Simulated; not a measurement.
Results at the PBE0-D4/def2-TZVP geometry: size of the dipole moment (ωB97M-V/def2-TZVPP) 3.67 D; HOMO energy (ωB97M-V/def2-TZVPP) -9.53 eV; LUMO energy (PBE0/def2-TZVPP) -0.58 eV.

Each molecule was computed in one conformer, which needn't be the lowest.

Task: Which molecule gave them?
A. `O=CC1([SiH3])O[SiH2]1`
B. `NC(=O)[SiH2]CCl`
C. `[SiH3]C1N[SiH2]1`
D. `CNC(=O)[SiH2]Cl`

Result: B. The others give `O=CC1([SiH3])O[SiH2]1`: 3.45, -9.87, -1.49; `CNC(=O)[SiH2]Cl`: 2.55, -9.57, -0.41; `[SiH3]C1N[SiH2]1`: 1.05, -9.19, -0.36.

Wall time of a run on species here: PBE0-D4/def2-TZVP vibrational analysis, 2.8 min. It ran on 2 threads of AMD EPYC 7B13. Shared host; development build.
